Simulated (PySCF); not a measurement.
Working out the ionisation energy of Po⁺

Po⁺ [Xe] 4f14 5d10 6s2 6p3 (4S) → Po²⁺ [Xe] 4f14 5d10 6s2 6p2 (3P). Calculation: PySCF 2.14, in aug-cc-pwCVDZ-PP with ECP60MDF; a scalar-relativistic core potential. Frozen: nothing. Energies in hartree (1 hartree = 27.21139 eV):

| part | Po⁺ (lower) | Po²⁺ (upper) |
| --- | --- | --- |
| UHF | -236.454651 | -235.812892 |
| MP2 opposite-spin | -0.295036 | -0.289129 |
| MP2 same-spin | -0.176648 | -0.166130 |

Q: What does Hartree-Fock give?

A: (-235.812892) − (-236.454651) = 0.641759 hartree = 17.463 eV.

Q: What do MP2 and SCS-MP2 (6/5 opposite-spin, 1/3 same-spin) give?

A: The opposite-spin parts differ by 0.161 eV and the same-spin parts by 0.286 eV. MP2: 17.463 + (0.161) + (0.286) = 17.910 eV. SCS-MP2: 17.463 + 1.2 × (0.161) + (0.286)/3 = 17.752 eV.

Reference: 19.3 ± 1.7 eV (semi-empirical (NIST evaluation); NIST Atomic Spectra Database, ionization energies), between the lowest levels; spin-orbit coupling is absent from the calculation.

A double-zeta basis recovers only part of the correlation energy.

What remains against the reference includes basis incompleteness and correlation beyond second order.
